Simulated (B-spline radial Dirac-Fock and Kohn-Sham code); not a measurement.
# Photoemission from Hs at 8690 eV, detector at θ = 30°, φ = 0°

System: the Hs atom, configuration 1s2 2s2 2p6 3s2 3p6 3d10 4s2 4p6 4d10 4f14 5s2 5p6 5d10 5f14 6s2 6p6 6d6 7s2 (predicted ground configuration). Method: Dirac-Hartree-Slater photoionisation with a Latter tail; cross sections with all multipoles, angular parameters from the dipole term and its interference with E2. Computed with an atomic code on a B-spline grid. Thresholds are orbital energies of the model. For linearly polarised light dσ/dΩ = σ/(4π) [1 + β P₂(cos θ) + (δ + γ cos²θ) sin θ cos φ], with θ from the polarisation vector and φ the angle between the beam and the projection of the electron momentum on the plane normal to the polarisation. The dipole factor is 1 + βP₂ and the non-dipole term is the rest of the bracket. Open shells are filled statistically over j.

```csv
subshell,threshold (eV),σ (kb),β,γ,δ,dipole factor,non-dipole term,dσ/dΩ (kb/sr)
3p3/2,6679.2,28.6,1.15,0.16,0.031,1.721,+0.075,4.08
3d3/2,5963.5,36.9,1.02,-0.25,0.074,1.635,-0.057,4.63
3d5/2,5579.5,46.6,1.19,-0.02,0.068,1.747,+0.026,6.57
4s,2601.0,2.49,1.44,0.78,-0.012,1.901,+0.286,0.433
4p1/2,2382.2,3.31,1.64,0.14,-0.028,2.028,+0.039,0.544
4p3/2,1778.3,8.15,1.60,-0.05,0.014,2.000,-0.013,1.29
4d3/2,1432.5,7.63,1.40,0.38,0.096,1.877,+0.190,1.26
4d5/2,1330.7,9.70,1.36,0.59,0.081,1.852,+0.261,1.63
4f5/2,874.4,2.77,1.01,1.27,0.271,1.632,+0.613,0.495
4f7/2,844.7,3.29,0.96,1.32,0.277,1.599,+0.634,0.584
5s,650.6,0.800,1.49,0.53,-0.014,1.929,+0.190,0.135
5p1/2,554.2,1.00,1.71,0.05,-0.026,2.068,+0.006,0.166
5p3/2,385.8,2.25,1.66,-0.03,0.018,2.038,-0.001,0.365
5d3/2,243.8,1.79,1.46,0.49,0.091,1.910,+0.231,0.304
5d5/2,219.3,2.23,1.37,0.69,0.079,1.859,+0.297,0.383
5f5/2,54.02,0.486,1.01,1.30,0.261,1.629,+0.618,0.0869
5f7/2,49.23,0.567,0.95,1.35,0.268,1.593,+0.639,0.101
6s,110.7,0.188,1.50,0.47,-0.015,1.936,+0.168,0.0315
6p1/2,77.63,0.208,1.72,0.04,-0.025,2.076,+0.002,0.0345
6p3/2,45.50,0.398,1.67,-0.02,0.019,2.046,+0.003,0.0649
6d3/2,9.42,0.101,1.46,0.51,0.090,1.915,+0.238,0.0174
6d5/2,7.21,0.113,1.38,0.70,0.078,1.860,+0.303,0.0195
7s,9.76,0.0211,1.50,0.46,-0.015,1.937,+0.164,0.00353
```
